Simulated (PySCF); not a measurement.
Computed properties of C₂H₉FSi₂, SMILES C[SiH2][Si@H](C)F

C2H9FSi2, SMILES C[SiH2][Si@H](C)F. Geometry: PBE0-D3(BJ)/def2-SVP. The structure was generated by enumeration; whether it is a known compound was not checked. One conformer was computed; it need not be the lowest. All values are computed for the isolated molecule unless a solvent is named; none is compared with measurement here.

**Structure.** All 36 harmonic modes at PBE0-D3(BJ)/def2-SVP (PySCF) are real, so it is a minimum. With heavy atoms numbered as in [CH3:1][SiH2:2][Si@H:3]([CH3:4])[F:5], the shortest bond between them is Si3–F5 at 1.638 Å and the longest Si2–Si3 at 2.346 Å.

**Vibrations.** The strongest infrared lines (harmonic, unscaled, degenerate partners summed) lie at 850 cm⁻¹ (285 km/mol, H 61 %, Si 14 %, F 12 %, C 12 %), 2218 cm⁻¹ (163 km/mol, H 96 %), 935 cm⁻¹ (117 km/mol, H 79 %, Si 14 %). The softest mode is at 40 cm⁻¹ and the zero-point energy is 64.3 kcal/mol.

**Electronic structure.** r2SCAN/def2-TZVP (PySCF) places the frontier levels at -6.86 and -0.83 eV, a gap of 6.03 eV, and gives a dipole moment of 2.42 D and a mean polarisability of 79.5 bohr³. PBE/def2-TZVP (PySCF) at the same geometry gives -6.60 and -1.15 eV, so its gap is 0.58 eV narrower. An orbital gap is neither the optical nor the fundamental gap.

**Excitations.** TDDFT-ωB97X/def2-SVPD (PySCF) has S1 at 6.54 eV (190 nm, f = 0.029, weak); the most intense of the 10 singlets computed lies at 8.62 eV (f = 0.49). T1 (TDA) is at 5.78 eV. TDDFT-PBE/def2-SVPD (PySCF) puts S1 at 5.80 eV. No vertical singlet excitation falls in the visible range (under 3.1 eV).

**NMR.** GIAO shifts at HF/pcSseg-1 (PySCF) (non-relativistic, atoms alike by connectivity averaged): ¹³C from -8.6 to 0.9 ppm against TMS; ¹H from 0.4 to 5.2 ppm against TMS; ²⁹Si from -64.5 to 18.8 ppm against TMS; ¹⁹F at -182.3 ppm against CFCl3.
